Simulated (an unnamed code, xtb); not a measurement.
**Relative energy of two isomers of C2H7AlCl2O**

Structure X: `CC[OH+][AlH-]([Cl])[Cl]`, a singlet. Structure Y: `C[CH2][Al-]([OH2+])([Cl])[Cl]`, a singlet. Both are isolated molecules in the gas phase, relaxed with PBE0-D4/def2-SVP, each in the lowest conformer that the search found.

Q: Estimate which is lower in electronic energy at CCSD(T)/def2-SVP + ΔMP2/def2-TZVPP, and by roughly how much.

A: The CCSD(T)/def2-SVP + ΔMP2/def2-TZVPP calculation puts structure Y lower, by 0.573 eV.

The same difference at several levels:

```tsv
level	geometry	E(Y) − E(X) (eV)	departure from the last row (eV)	job, with rough time for the two
PBE0-D4/def2-SVP	PBE0-D4/def2-SVP	−0.496	+0.076	optimisation, 55 s
HF/def2-SVP	PBE0-D4/def2-SVP	−0.294	+0.279	part of the CCSD(T) run
MP2/def2-SVP	PBE0-D4/def2-SVP	−0.514	+0.058	part of the CCSD(T) run
CCSD(T)/def2-SVP	PBE0-D4/def2-SVP	−0.428	+0.145	single point
CCSD(T)/def2-SVP + ΔMP2/def2-TZVPP	PBE0-D4/def2-SVP	−0.573		single point, 32 s
```

As drawn, Y has 1 C–Al, 1 O–H in place of 1 C–O, 1 Al–H.

The levels shown agree on the order. The largest departure from CCSD(T)/def2-SVP + ΔMP2/def2-TZVPP is that of HF/def2-SVP, 0.279 eV. Levels run at GFN2-xTB geometries aren't shown. The last row adds to CCSD(T) the change of the MP2 difference between the two basis sets, here −0.145 eV, a large step that makes the value less sure.

With thermal terms from frequencies at re-optimised GFN2-xTB minima (ideal gas, soft modes damped towards free rotors, one conformer each, 298.15 K, 1 atm): the zero-point term adds −0.025 eV; ΔH is −0.554 and ΔG −0.642 eV.

The correlated steps freeze 18 core orbitals. Codes used: unnamed code, xtb 6.7.1; the last row on 2 threads of Intel(R) Xeon(R) 6975P-C (Granite Rapids) on a shared host.
